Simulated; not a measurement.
Program: an electronic-structure code. Geometries: PBE0-D4/def2-TZVP. ΔE: electronic, gas phase. CCSD(T)/CBS is the MP2 limit (def2-TZVPP, def2-QZVPP) plus CCSD(T) − MP2 in def2-TZVPP, frozen cores. Functionals use def2-TZVPP. B3LYP here is the variant with VWN-RPA as its local correlation; programs differ in this. For Br outer-core shells are correlated without core-valence functions, which leaves a few kJ/mol of doubt a bond. Scalar relativity is left out up to krypton. Each species was taken in one conformer, which may not be the lowest.

Reaction (redistribution): `C[SiH2]BBr` + `BOC` → `CO[SiH2]C` + `BBBr`

```
             level  ΔE (kJ/mol)
            PBE-D4         59.5
         r2SCAN-D4         47.5
           ωB97M-V         48.0
            B2PLYP         48.1
             B3LYP         47.7
   CCSD/def2-TZVPP         47.7
CCSD(T)/def2-TZVPP         51.9
     HF/def2-QZVPP         30.0
```

Q: What does CCSD(T)/CBS give? (An estimate is asked.)

A: Computed: +49.3 kJ/mol. The listed levels differ from it by 10.2, -1.8, -1.3, -1.2, -1.6, -1.6, 2.6, -19.3 kJ/mol.

Largest T1 diagnostic among the species: 0.014.

From PBE to PBE0 (25 % exact exchange), in def2-TZVPP and without D4, ΔE moves by −5.8 kJ/mol. In def2-TZVPP, CCSD(T) changes the Hartree–Fock value by +20.8 kJ/mol (the triples alone add +4.2 kJ/mol) and MP2 changes it by +18.0 kJ/mol.

CCSD(T)/CBS has its own doubt, a few kJ/mol and more with outer-core shells, so smaller differences from it don't rank the levels.

Wall times of runs on species here (6 to 12 atoms): PBE-D4/def2-TZVPP single point (4 runs), 0.9 to 2 s each; B97M-V/def2-TZVPP single point (3 runs), 2.9 to 7.5 s each; MP2/def2-QZVPP single point (4 runs), 5 to 18 s each; PBE0-D4/def2-TZVP vibrational analysis (3 runs), 28 s to 1.8 min each. They ran on 2 to 4 threads of various Arm Neoverse and Intel Xeon processors. The hosts were shared, and the program was a development build.
